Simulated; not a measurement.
Problem. Predict a relaxed structure of trans-MoCpCl(CO)2(PEt3) (C₁₃H₂₀ClMoO₂P), charge 0, singlet, at PBE-D4/def2-SVP.

Solution. 
```xyz
38

C     2.087   -0.472    3.292
C     2.250    0.734    2.555
C     2.392    0.377    1.172
C     2.343   -1.064    1.073
C     2.143   -1.587    2.394
C    -0.916   -1.831    1.312
C    -2.030   -0.201   -1.128
C    -3.126    0.481   -0.311
C    -0.049    1.962   -1.103
C    -0.523    2.383   -2.495
C     0.702   -0.722   -1.893
C     0.548   -2.243   -1.874
C    -0.876    1.267    1.935
Cl   -0.956   -0.709    3.915
Mo    0.269   -0.328    1.752
O    -1.561   -2.778    1.066
O    -1.462    2.269    2.087
P    -0.290    0.180   -0.596
H     1.881   -0.535    4.367
H     2.250    1.750    2.968
H     2.600    1.077    0.353
H     2.506   -1.659    0.168
H     2.063   -2.644    2.673
H    -2.099    0.063   -2.205
H    -2.134   -1.302   -1.061
H    -3.041    1.586   -0.329
H    -4.123    0.214   -0.714
H    -3.090    0.159    0.748
H     1.038    2.153   -0.975
H    -0.550    2.568   -0.321
H    -0.044    1.796   -3.305
H    -1.621    2.281   -2.606
H    -0.276    3.449   -2.677
H     0.410   -0.311   -2.883
H     1.761   -0.426   -1.733
H    -0.485   -2.556   -2.128
H     1.226   -2.712   -2.616
H     0.783   -2.668   -0.878
```
The metal has 9 neighbours: C 2.39 Å, C 2.39 Å, C 2.31 Å, C 2.30 Å, C 2.35 Å, C 1.96 Å, C 1.97 Å, Cl 2.52 Å, P 2.47 Å. This is one stationary point.

In the def2 sets Mo takes a core potential; there is no spin–orbit coupling. Another isomer (singlet) lies 0.18 eV lower at PBE0-D4/def2-TZVP; other spin states weren't run for this one.

Time and hardware: the PBE-D4/def2-SVP relaxation behind this (38 atoms in its input) took 39 s of wall time on one NVIDIA H100 GPU, with 2 threads of AMD EPYC 7R13. The command was `dft run in.yaml --threads 2 --pin off --events-out ev --progress --plain --max-ram 22528MiB --backend cuda --devices 0, --max-vram 18GiB`. The host and GPU were shared, and the program was a development build.
